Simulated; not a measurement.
Reactions of C4H7FO3Ti, SMILES `[CH3][Ti-]1([OH])([F])[O]C=CC=[O+]1`.

Program: an electronic-structure code. Geometries: PBE0-D4/def2-TZVP. ΔE: electronic, gas phase. CCSD(T)/CBS adds triple-zeta CCSD(T) − MP2 to the extrapolated MP2 energy (def2 sets, frozen cores). For Li, Ti outer-core shells are correlated without core-valence functions, which leaves a few kJ/mol of doubt a bond. Scalar relativity is left out up to krypton. One conformer a species, not always the lowest.

```csv
reaction,HF/CBS(def2) (eV),CCSD(T)/CBS(def2) (eV)
`[CH3][Ti-]1([OH])([F])[O]C=CC=[O+]1` + `C=CCCl` → `[CH3][Ti-]1([F])([Cl])[O]C=CC=[O+]1` + `C=CCO`,-0.11,-0.03
`[CH3][Ti-]1([OH])([F])[O]C=CC=[O+]1` + `[Li][OH]` → `[CH3][Ti]([OH])([OH])[F]` + `[Li-]1[O]C=CC=[O+]1`,-1.39,-1.09
`[CH3][Ti-]1([OH])([F])[O]C=CC=[O+]1` + `[OH][Ti]([OH])([F])[F]` → `[OH][Ti-]1([F])([F])[O]C=CC=[O+]1` + `[CH3][Ti]([OH])([OH])[F]`,-0.03,-0.01
`[CH3][Ti-]1([OH])([F])[O]C=CC=[O+]1` + `OB(O)Cl` → `O[B-]1(Cl)OC=CC=[O+]1` + `[CH3][Ti]([OH])([OH])[F]`,0.68,0.53
`[CH3][Ti-]1([OH])([F])[O]C=CC=[O+]1` + `[CH3][Al]([CH3])[NH2]` → `[CH3][Ti]([NH2])([OH])[F]` + `[CH3][Al-]1([CH3])[O]C=CC=[O+]1`,-0.68,-0.59
```

Largest T1 diagnostic: 0.023, for `[OH][Ti-]1([F])([F])[O]C=CC=[O+]1`.

Wall times of runs on species here: PBE0-D4/def2-TZVP vibrational analysis (13 runs), 5.5 s to 4 min each. They ran on 2 to 8 threads of various AMD EPYC and Arm Neoverse processors (where recorded), plus one NVIDIA H100 GPU for 5 of the runs. Some shared hosts and GPUs; development build.
